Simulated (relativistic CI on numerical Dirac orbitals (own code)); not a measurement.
# Line list: Electric-dipole lines, Bh⁴⁶⁺

Method of calculation: Dirac-Coulomb-Breit CI, orbitals from a KLI potential per configuration, model QED (radiative potential, 1s self-energy scaled to tabulated hydrogen-like ionisation energies), unscaled Slater integrals (own radial code, finite nucleus).

Configurations in the expansion (outside the closed core [Kr]): 4d¹⁰4f¹⁴5s, 4d¹⁰4f¹⁴5p, 4d¹⁰4f¹⁴5d, 4d¹⁰4f¹³5s², 4d¹⁰4f¹⁴5f, 4d¹⁰4f¹⁴5g, 4d¹⁰4f¹³5s5p, 4d¹⁰4f¹⁴6s, 4d¹⁰4f¹³5s5d, 4d⁹4f¹⁴5s², 4d¹⁰4f¹⁴6p, 4d¹⁰4f¹³5s5f, 4d¹⁰4f¹⁴6d, 4d⁹4f¹⁴5s5p, 4d¹⁰4f¹³5s6s, 4d¹⁰4f¹⁴6f, 4d¹⁰4f¹³5s5g. Double excitations out of closed p, d and f shells are left out; levels of such configurations are missing from the list, as are those of other unlisted configurations, and high levels can miss mixing partners.

```tsv
λ vac (Å)	Lower	Upper	A (s⁻¹)	E lower (Ry)	E upper (Ry)
9.7439	4d¹⁰4f¹⁴5s ²S1/2 [1]	4d¹⁰4f¹³5s5g ²P°3/2 [219]	2.63e+14	0.0000	93.5215
9.7477	4d¹⁰4f¹⁴5s ²S1/2 [1]	4d¹⁰4f¹³5s5g ²P°1/2 [218]	2.64e+14	0.0000	93.4857
25.479	4d¹⁰4f¹³5s² ²F°7/2 [4]	4d⁹4f¹⁴5s² ²D5/2 [44]	5.30e+12	25.0943	60.8593
25.539	4d¹⁰4f¹³5s5p ⁴D7/2 [6]	4d⁹4f¹⁴5s5p ⁴D°5/2 [78]	5.23e+12	31.7372	67.4189
25.559	4d¹⁰4f¹³5s5p ²G9/2 [7]	4d⁹4f¹⁴5s5p ²F°7/2 [79]	4.55e+12	32.2872	67.9400
33.580	4d¹⁰4f¹³5s5p ⁴D7/2 [6]	4d¹⁰4f¹³5s5d ⁴F°7/2 [37]	2.43e+12	31.7372	58.8744
33.694	4d¹⁰4f¹³5s5p ⁴D7/2 [6]	4d¹⁰4f¹³5s5d ²H°9/2 [35]	2.11e+12	31.7372	58.7826
33.818	4d¹⁰4f¹³5s5p ⁴G5/2 [10]	4d¹⁰4f¹³5s5d ⁴H°7/2 [43]	2.83e+12	33.8787	60.8250
34.167	4d¹⁰4f¹³5s5p ²G7/2 [12]	4d¹⁰4f¹³5s5d ²H°9/2 [49]	3.55e+12	34.4274	61.0982
34.196	4d¹⁰4f¹³5s5p ²G9/2 [7]	4d¹⁰4f¹³5s5d ²H°11/2 [38]	3.58e+12	32.2872	58.9354
34.503	4d¹⁰4f¹⁴5p ²P°1/2 [2]	4d¹⁰4f¹⁴5d ²D3/2 [11]	3.47e+12	7.4869	33.8980
39.356	4d¹⁰4f¹³5s² ²F°7/2 [4]	4d¹⁰4f¹³5s5p ²F7/2 [23]	3.29e+12	25.0943	48.2489
39.377	4d¹⁰4f¹³5s² ²F°5/2 [5]	4d¹⁰4f¹³5s5p ²F5/2 [31]	3.29e+12	27.2177	50.3596
39.664	4d¹⁰4f¹³5s² ²F°5/2 [5]	4d¹⁰4f¹³5s5p ²G7/2 [30]	3.14e+12	27.2177	50.1924
39.710	4d¹⁰4f¹³5s² ²F°7/2 [4]	4d¹⁰4f¹³5s5p ²G9/2 [22]	3.15e+12	25.0943	48.0423
39.833	4d¹⁰4f¹³5s² ²F°7/2 [4]	4d¹⁰4f¹³5s5p ²D5/2 [21]	2.86e+12	25.0943	47.9713
39.885	4d¹⁰4f¹³5s² ²F°5/2 [5]	4d¹⁰4f¹³5s5p ²D3/2 [29]	2.92e+12	27.2177	50.0648
40.427	4d¹⁰4f¹⁴5s ²S1/2 [1]	4d¹⁰4f¹⁴5p ²P°3/2 [3]	2.05e+12	0.0000	22.5411
63.206	4d¹⁰4f¹³5s5p ⁴G11/2 [16]	4d¹⁰4f¹³5s5d ⁴H°13/2 [51]	8.60e+11	46.8970	61.3143
64.918	4d¹⁰4f¹⁴5p ²P°3/2 [3]	4d¹⁰4f¹⁴5d ²D5/2 [15]	8.02e+11	22.5411	36.5784
```

Terms are leading LS components. Brackets give the number of a level in order of energy, since labels repeat. The list gives strong lines, with weight on those to low levels, without lines whose two gauges differ by over a factor of 2.5. Levels whose partners in the same complex of configurations lie outside the list can be far off, and so can their lines. Rates are taken at the computed energies, electric ones in the length gauge.

At this charge energies of transitions that change n are usually good to better than 1 %, and those within a shell (Δn = 0) to a few per cent.

LS names give the leading component of a level, which can be under half, so a name can repeat, a term be missing and a line seem to break the LS rules.

Cost: the calculation behind this took 0.95 s on one thread of Intel Xeon 6975P-C (Granite Rapids). The host was shared, so the time is rough.
